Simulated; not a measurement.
## Nudged elastic band run: CH$_{4}$AlClF

The input (input.yaml):

```yaml
crystal:
  periodic: [false, false, false]
  atoms:
    - { symbol: Al, position_ang: [0.10374, 0.886863, -0.105476] }
    - { symbol: H, position_ang: [-0.628312, -0.416121, 1.616506] }
    - { symbol: C, position_ang: [1.728631, 0.094887, -0.875047] }
    - { symbol: H, position_ang: [1.705422, -1.002479, -0.773492] }
    - { symbol: H, position_ang: [1.81471, 0.340016, -1.945488] }
    - { symbol: H, position_ang: [2.631636, 0.476359, -0.372583] }
    - { symbol: Cl, position_ang: [-1.651433, -0.483089, -0.156037] }
    - { symbol: F, position_ang: [0.151106, 0.103462, 1.840818] }
magnetization:
  spin_polarized: true
  initial_magnetization: 1
basis:
  gaussian: { orbitals: def2-SVP }
hamiltonian:
  xc: pbe0
  dispersion: d4
neb:
  order_check: false
  images: 7
  f_tol: 0.05
  max_iterations: 46
  final_atoms:
    - { symbol: Al, position_ang: [0.52091672, -0.9481065, 0.38900981] }
    - { symbol: H, position_ang: [-0.85970507, 0.59804854, 1.33909501] }
    - { symbol: C, position_ang: [1.763086, -0.04365633, -0.83426444] }
    - { symbol: H, position_ang: [1.98769472, -0.69005943, -1.69955415] }
    - { symbol: H, position_ang: [1.31501373, 0.89176034, -1.20994116] }
    - { symbol: H, position_ang: [2.71858457, 0.19399333, -0.33807494] }
    - { symbol: Cl, position_ang: [-1.62361252, -0.62261875, -0.11466929] }
    - { symbol: F, position_ang: [0.03352185, 0.62053679, 1.69760016] }
  initial_path:
    images:
      - { positions_ang: [[0.10374, 0.886863, -0.105476], [-0.628312, -0.416121, 1.616506], [1.728631, 0.094887, -0.875047], [1.705422, -1.002479, -0.773492], [1.81471, 0.340016, -1.945488], [2.631636, 0.476359, -0.372583], [-1.651433, -0.483089, -0.156037], [0.151106, 0.103462, 1.840818]] }
      - { positions_ang: [[0.07758174, 0.65984394, -0.08150668], [-0.47824619, -0.2909683, 1.66165652], [1.72612231, 0.06712059, -0.89899623], [1.80106849, -1.01629465, -0.84883503], [1.75569529, 0.36214378, -1.95365271], [2.58858814, 0.50312476, -0.37991476], [-1.71705114, -0.4016029, -0.40388571], [0.10174135, 0.11653078, 2.13433559]] }
      - { positions_ang: [[0.05142348, 0.43282489, -0.05753735], [-0.32818037, -0.1658156, 1.70680704], [1.72361361, 0.03935418, -0.92294545], [1.89671498, -1.0301103, -0.92417806], [1.69668059, 0.38427155, -1.96181742], [2.54554029, 0.52989053, -0.38724653], [-1.78266928, -0.32011681, -0.65173442], [0.05237671, 0.12959957, 2.42785318]] }
      - { positions_ang: [[0.02526522, 0.20580583, -0.03356803], [-0.17811456, -0.0406629, 1.75195757], [1.72110492, 0.01158777, -0.94689468], [1.99236146, -1.04392596, -0.99952108], [1.63766588, 0.40639933, -1.96998213], [2.50249243, 0.55665629, -0.39457829], [-1.84828742, -0.23863071, -0.89958312], [0.00301206, 0.14266835, 2.72137077]] }
      - { positions_ang: [[-0.00089304, -0.02121322, -0.00959871], [-0.02804874, 0.0844898, 1.79710809], [1.71859622, -0.01617864, -0.97084391], [2.08800795, -1.05774161, -1.07486411], [1.57865117, 0.4285271, -1.97814683], [2.45944458, 0.58342205, -0.40191005], [-1.91390555, -0.15714462, -1.14743183], [-0.04635259, 0.15573714, 3.01488836]] }
      - { positions_ang: [[0.1295594, -0.25293654, 0.09005342], [-0.23596282, 0.21287948, 1.68260482], [1.72971867, -0.02304807, -0.93669904], [2.06292964, -0.96582106, -1.23103662], [1.51274181, 0.54433541, -1.78609542], [2.52422958, 0.48606487, -0.38595128], [-1.84133229, -0.27351315, -0.8892412], [-0.02638398, 0.27193705, 2.68556631]] }
      - { positions_ang: [[0.26001184, -0.48465986, 0.18970555], [-0.44387691, 0.34126917, 1.56810155], [1.74084111, -0.02991749, -0.90255417], [2.03785133, -0.87390052, -1.38720913], [1.44683245, 0.66014372, -1.594044], [2.58901457, 0.38870769, -0.3699925], [-1.76875904, -0.38988168, -0.63105056], [-0.00641537, 0.38813696, 2.35624426]] }
      - { positions_ang: [[0.39046428, -0.71638318, 0.28935768], [-0.65179099, 0.46965886, 1.45359828], [1.75196355, -0.03678691, -0.86840931], [2.01277303, -0.78197998, -1.54338164], [1.38092309, 0.77595203, -1.40199258], [2.65379957, 0.29135051, -0.35403372], [-1.69618578, -0.50625021, -0.37285993], [0.01355324, 0.50433688, 2.02692221]] }
      - { positions_ang: [[0.52091672, -0.9481065, 0.38900981], [-0.85970507, 0.59804854, 1.33909501], [1.763086, -0.04365633, -0.83426444], [1.98769472, -0.69005943, -1.69955415], [1.31501373, 0.89176034, -1.20994116], [2.71858457, 0.19399333, -0.33807494], [-1.62361252, -0.62261875, -0.11466929], [0.03352185, 0.62053679, 1.69760016]] }
```

Launched with:

```bash
$ dft run input.yaml --threads 2 --pin off --max-ram 3072MiB --backend cpu --events-out ev --progress --plain --runs-dir out
```

Output, in part (warnings, iteration lines, the closing report on the highest movable image, with atoms numbered from 0):

```
NEB end point (image 0): max|allowed force component| = 2.821e-2 eV/Å (the criterion of neb.relax_end_points is 1.000e-2)
NEB end point (image 8): max|allowed force component| = 2.894e-2 eV/Å (the criterion of neb.relax_end_points is 1.000e-2)
NEB iter   1: max|band force component| = 4.394e0 eV/Å  barrier→ = 1.8606 eV  barrier← = 1.8614 eV  Δτ_max = 0.2000 Å  (264 SCF iters)
NEB iter   2: max|band force component| = 3.332e0 eV/Å  barrier→ = 1.1811 eV  barrier← = 1.1820 eV  Δτ_max = 0.2000 Å  (226 SCF iters)
NEB iter   3: max|band force component| = 1.538e1 eV/Å  barrier→ = 1.9291 eV  barrier← = 1.9299 eV  Δτ_max = 0.1010 Å  (219 SCF iters)
NEB iter   4: max|band force component| = 4.103e0 eV/Å  barrier→ = 0.8631 eV  barrier← = 0.8639 eV  Δτ_max = 0.1971 Å  (215 SCF iters)
NEB iter   5: max|band force component| = 1.535e0 eV/Å  barrier→ = 0.7045 eV  barrier← = 0.7053 eV  Δτ_max = 0.1955 Å  (214 SCF iters)
NEB iter   6: max|band force component| = 5.328e-1 eV/Å  barrier→ = 0.6542 eV  barrier← = 0.6550 eV  Δτ_max = 0.1921 Å  (219 SCF iters)
NEB iter   7: max|band force component| = 8.525e-1 eV/Å  barrier→ = 0.6363 eV  barrier← = 0.6371 eV  Δτ_max = 0.1006 Å  (216 SCF iters)
NEB iter   8: max|band force component| = 3.007e0 eV/Å  barrier→ = 0.8609 eV  barrier← = 0.8617 eV  Δτ_max = 0.0505 Å  (214 SCF iters)
NEB iter   9: max|band force component| = 2.962e0 eV/Å  barrier→ = 0.7747 eV  barrier← = 0.7755 eV  Δτ_max = 0.1020 Å  (215 SCF iters)
NEB iter  10: max|band force component| = 6.959e-1 eV/Å  barrier→ = 0.5915 eV  barrier← = 0.5923 eV  Δτ_max = 0.1959 Å  (215 SCF iters)
NEB iter  11: max|band force component| = 7.628e-1 eV/Å  barrier→ = 0.5806 eV  barrier← = 0.5814 eV  Δτ_max = 0.1003 Å  (213 SCF iters)
NEB iter  12: max|band force component| = 9.726e-1 eV/Å  barrier→ = 0.5916 eV  barrier← = 0.5924 eV  Δτ_max = 0.0501 Å  (216 SCF iters)
NEB iter  13: max|band force component| = 8.604e-2 eV/Å  barrier→ = 0.5774 eV  barrier← = 0.5782 eV  CI = image 4  Δτ_max = 0.1005 Å  (204 SCF iters)
NEB iter  14: max|band force component| = 1.226e-1 eV/Å  barrier→ = 0.5749 eV  barrier← = 0.5757 eV  CI = image 4  Δτ_max = 0.1010 Å  (214 SCF iters)
NEB iter  15: max|band force component| = 7.028e-2 eV/Å  barrier→ = 0.5737 eV  barrier← = 0.5745 eV  CI = image 4  Δτ_max = 0.1005 Å  (213 SCF iters)
NEB iter  16: max|band force component| = 1.068e-1 eV/Å  barrier→ = 0.5711 eV  barrier← = 0.5719 eV  CI = image 4  Δτ_max = 0.1004 Å  (210 SCF iters)
NEB iter  17: max|band force component| = 7.674e-2 eV/Å  barrier→ = 0.5693 eV  barrier← = 0.5701 eV  CI = image 4  Δτ_max = 0.0739 Å  (213 SCF iters)
NEB iter  18: max|band force component| = 5.876e-2 eV/Å  barrier→ = 0.5688 eV  barrier← = 0.5696 eV  CI = image 4  Δτ_max = 0.0394 Å  (217 SCF iters)
NEB iter  19: max|band force component| = 5.599e-2 eV/Å  barrier→ = 0.5686 eV  barrier← = 0.5694 eV  CI = image 4  Δτ_max = 0.0278 Å  (209 SCF iters)
NEB iter  20: max|band force component| = 4.579e-2 eV/Å  barrier→ = 0.5685 eV  barrier← = 0.5693 eV  CI = image 4  Δτ_max = 0.0000 Å  (402 SCF iters)
Total energy: -22919.52403890 eV, -842.2769730183 hartree
Atom 0 at    -0.318362    -0.179866    -0.304628 Å, force    -0.001196     0.000613     0.000575 eV/Å
Atom 1 at    -0.154055     0.345633     2.454323 Å, force     0.006868    -0.000042     0.000677 eV/Å
Atom 2 at     1.562604    -0.025512    -0.830383 Å, force     0.002710     0.003609    -0.003183 eV/Å
Atom 3 at     1.858540    -0.889927    -1.447058 Å, force     0.000822    -0.001863     0.002654 eV/Å
Atom 4 at     1.694152     0.886548    -1.437211 Å, force    -0.002456     0.000050    -0.002239 eV/Å
Atom 5 at     2.213562     0.042127     0.052876 Å, force    -0.000753    -0.001646     0.003056 eV/Å
Atom 6 at    -1.761492    -0.645950    -1.797337 Å, force    -0.000432     0.000245    -0.000973 eV/Å
Atom 7 at     0.760551     0.466844     2.538621 Å, force    -0.005563    -0.000965    -0.000567 eV/Å
Dipole moment:     0.046723     0.045838     0.180753 e Å
```

The forces met the threshold. A vibrational analysis at the climbing image gives one clearly imaginary mode, 54i cm⁻¹: a first-order saddle point.

Final band:

```json
{"image": "0", "path coordinate (Å)": "0.00", "energy (eV)": "0.00"}
{"image": "1", "path coordinate (Å)": "0.98", "energy (eV)": "0.09"}
{"image": "2", "path coordinate (Å)": "1.95", "energy (eV)": "0.24"}
{"image": "3", "path coordinate (Å)": "2.92", "energy (eV)": "0.45"}
{"image": "4", "path coordinate (Å)": "3.90", "energy (eV)": "0.57"}
{"image": "5", "path coordinate (Å)": "4.80", "energy (eV)": "0.47"}
{"image": "6", "path coordinate (Å)": "5.70", "energy (eV)": "0.25"}
{"image": "7", "path coordinate (Å)": "6.61", "energy (eV)": "0.14"}
{"image": "8", "path coordinate (Å)": "7.51", "energy (eV)": "0.00"}
```

Time of the run: 6.4 min on 2 threads of Arm Neoverse V2 (shared host), peak memory 0.22 GiB.
